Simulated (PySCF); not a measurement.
## AcN: energy against distance

Set-up: PySCF, spin-free X2C with a Gaussian nucleus, basis sets Ac ANO-RCC-VDZP, N ANO-RCC-VDZP. Energies in eV from Ac (6d1 7s2) + N in their ground configurations at the same level. All curves are PBE0. state 1: triplet, about 0.2 electrons in the 5f shell (Mulliken); state 2: quintet, about 0.2 electrons in the 5f shell (Mulliken), a second solution, started from another occupation.

| R (Å) | state 1 | state 2 |
| --- | --- | --- |
| 1.736 | -2.091 | 2.212 |
| 1.817 | -2.953 | 0.838 |
| 1.898 | -3.435 | -0.142 |
| 1.958 | -3.608 | -0.675 |
| 2.019 | -3.656 | -1.068 |
| 2.080 | -3.604 | -1.347 |
| 2.160 | -3.417 | -1.576 |
| 2.261 | -3.049 | -1.686 |
| 2.382 | -2.489 | -1.638 |
| 2.544 | -1.679 | -1.389 |

Problem. Put a parabola through the three lowest points of the state 1 curve and estimate Re, k and ωe (reduced mass 13.19 u; 1 eV/Å² = 0.16022 mdyn/Å; ωe = 1302.8·√(k/μ) cm⁻¹).

Solution. Through R = 1.958, 2.019, 2.08 Å the second-order coefficient is 13.4 eV/Å², so Re ≈ 2.018 Å, k ≈ 4.31 mdyn/Å and ωe ≈ 744 cm⁻¹. A polynomial fit of higher order to the unrounded PBE0 energies gives Re = 2.015 Å, k = 4.38 mdyn/Å, ωe = 751 cm⁻¹; anharmonicity and rounding make the difference.

The higher-order fit for each curve: state 1: Re = 2.015 Å, ωe = 751 cm⁻¹, De = 3.66 eV; state 2: Re = 2.286 Å, ωe = 505 cm⁻¹, minimum 1.69 eV below the ground-state fragments.

⟨S²⟩ of the unrestricted solution departs from its pure value on part of the curve, where spin states mix. Spin–orbit coupling is left out, which matters for elements this heavy, above all for dissociation energies. With d or f electrons several states lie close, and the lowest PBE0 determinant need not be the measured ground state.
